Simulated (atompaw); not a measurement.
Plane-wave convergence, PAW (atompaw) potential for bismuth

```
Element                 : bismuth (Bi)
Generator               : atompaw 4.2.0.5
Type                    : PAW
Functional              : PBE
Relativity              : scalar-relativistic
Frozen core             : [Xe] 4f14 5d10
Valence charge          : 5
Reference configuration : 6s2 6p3
Partial waves           : 6s (bound): rc 2.15 bohr; 6s channel at -0.05 Ry: rc 2.15 bohr; 6p (bound): rc 2.15 bohr; 6p channel at 2.5 Ry: rc 2.00 bohr; 6d channel at 0.5 Ry: rc 1.90 bohr; 6d channel at 2 Ry: rc 2.15 bohr
Local potential         : ultrasoft scheme with l = 3 at 0 Ry, radius 2.15 bohr
Core correction         : smooth core density matched at 1.10 bohr
Augmentation charge     : besselshape compensation charge, radius 2.15 bohr; PAW radius 2.15 bohr; waves and projectors: custom rrkj vanderbiltortho
```

The pseudo-atom Hamiltonian at the reference potential is diagonalised in spherical Bessel functions j_l(qr) that vanish at 20 bohr, with q² up to the cutoff. All-electron valence levels (Ry): 6s -1.0640, 6p -0.3360.

Question: How do the lowest levels (Ry) of each channel move with the cutoff, and are there ghosts?

Answer:

```json
{"cutoff (Ry)": "8", "s #1": "-1.0637", "p #1": "-0.3330", "p #2": "0.0224", "d #1": "0.0480", "f #1": "0.1072", "Σ f·Δε (mRy)": "9.6"}
{"cutoff (Ry)": "10", "s #1": "-1.0638", "p #1": "-0.3350", "p #2": "0.0222", "d #1": "0.0478", "f #1": "0.1072", "Σ f·Δε (mRy)": "3.5"}
{"cutoff (Ry)": "12", "s #1": "-1.0638", "p #1": "-0.3357", "p #2": "0.0221", "d #1": "0.0477", "f #1": "0.1072", "Σ f·Δε (mRy)": "1.3"}
{"cutoff (Ry)": "15", "s #1": "-1.0639", "p #1": "-0.3359", "p #2": "0.0221", "d #1": "0.0476", "f #1": "0.1072", "Σ f·Δε (mRy)": "0.7"}
{"cutoff (Ry)": "18", "s #1": "-1.0640", "p #1": "-0.3359", "p #2": "0.0221", "d #1": "0.0476", "f #1": "0.1072", "Σ f·Δε (mRy)": "0.5"}
{"cutoff (Ry)": "21", "s #1": "-1.0640", "p #1": "-0.3359", "p #2": "0.0221", "d #1": "0.0476", "f #1": "0.1072", "Σ f·Δε (mRy)": "0.3"}
{"cutoff (Ry)": "400", "s #1": "-1.0641", "p #1": "-0.3360", "p #2": "0.0221", "d #1": "-4.1726", "f #1": "0.1072", "Σ f·Δε (mRy)": "0.0"}
```

Result: ghost state, extra bound levels that the all-electron valence spectrum of the same l lacks: d at -56.8 eV (a true bound ghost makes a file unfit for plane-wave use); 10 mRy is reached at 8 Ry and 1 mRy at 15 Ry.

The atompaw run behind this needed 8.9 s of wall time on one thread (processor not recorded).
